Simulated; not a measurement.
The numbers below are computed, except where a source is named.
Task: Coulomb parameter of the 3d shell of the iron ion Fe+ in the model configuration [Ar] 3d6 4s1, as a second difference U = [E(n + 0.25) + E(n - 0.25) - 2 E(n)] / (0.25)^2 with all orbitals relaxed. "Bare": the charge of the atom changes with n. "Screened": the 4s shell takes up the change at fixed total charge, which measures U(3d,3d) + U(4s,4s) - 2 U(3d,4s). Level of theory: scalar-relativistic Kohn-Sham, PBEsol, spin-unpolarised, spherical densities, finite nucleus; Fermi nuclear charge, rms radius 3.7377 fm (a radial shooting solver on a logarithmic mesh with Libxc functionals). Estimate both.

Result: U(bare) = 14.197 eV, U(screened by 4s) = 3.336 eV, against the Slater integral F0(3d,3d) = 22.950 eV with frozen orbitals.

Timing: 5 timed runs behind this took 0.08 to 0.09 s of wall time each (median 0.09 s), on one thread (processor not recorded).
